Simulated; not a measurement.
Hs, configuration [Rn] 5f14 6d6 7s2. Method: Dirac Kohn-Sham, PBE, spin-unpolarised, spherical densities, finite nucleus; open shells fill j = l - 1/2 first; Fermi nuclear charge, rms radius 5.97 fm (estimated from 0.836 A^(1/3) + 0.57 fm); computed with a radial shooting solver on a logarithmic mesh with Libxc functionals.

Radial electron density D(r) = 4 pi r^2 rho(r):

```
   r/bohr * D(r) (the largest magnitude, 218, reaches the edge; | marks zero)
0.0004656 |     *
0.0005464 |      *
0.0006463 |        *
0.0007585 |          *
0.0008901 |            *
 0.001053 |               *
 0.001236 |                 *
  0.00145 |                    *
 0.001715 |                        *
 0.002013 |                            *
 0.002362 |                               *
 0.002772 |                                   *
 0.003279 |                                       *
 0.003848 |                                          *
 0.004516 |                                             *
 0.005342 |                                              *
 0.006268 |                                               *
 0.007356 |                                              *
 0.008702 |                                            *
  0.01021 |                                          *
  0.01198 |                                        *
  0.01418 |                                       *
  0.01664 |                                        *
  0.01952 |                                           *
  0.02309 |                                                *
   0.0271 |                                                    *
   0.0318 |                                                      *
  0.03762 |                                                     *
  0.04415 |                                                 *
  0.05181 |                                             *
  0.06129 |                                             *
  0.07192 |                                                *
   0.0844 |                                                     *
  0.09904 |                                                      *
   0.1172 |                                                *
   0.1375 |                                        *
   0.1613 |                                     *
   0.1909 |                                       *
    0.224 |                                          *
   0.2628 |                                      *
   0.3109 |                            *
   0.3649 |                   *
   0.4282 |                *
   0.5065 |                *
   0.5944 |               *
   0.6975 |            *
   0.8251 |         *
   0.9683 |      *
    1.136 |    *
    1.344 |   *
    1.577 | *
    1.851 | *
     2.19 |*
     2.57 |*
    3.016 *
    3.539 *
    4.186 *
    4.912 *
    5.765 *
    6.819 *
    8.003 *
    9.391 *
```

D(r) has 5 maxima, at r = 0.00617, 0.0328, 0.0944, 0.224, 0.515 bohr, and minima at 0.0143, 0.0575, 0.163, 0.446 bohr, inside which lie 2.21, 10.61, 30.30, 63.58 electrons.

The calculation behind this needed 0.2 s on one thread of AMD EPYC 7R43. The host was shared, so the time is rough.
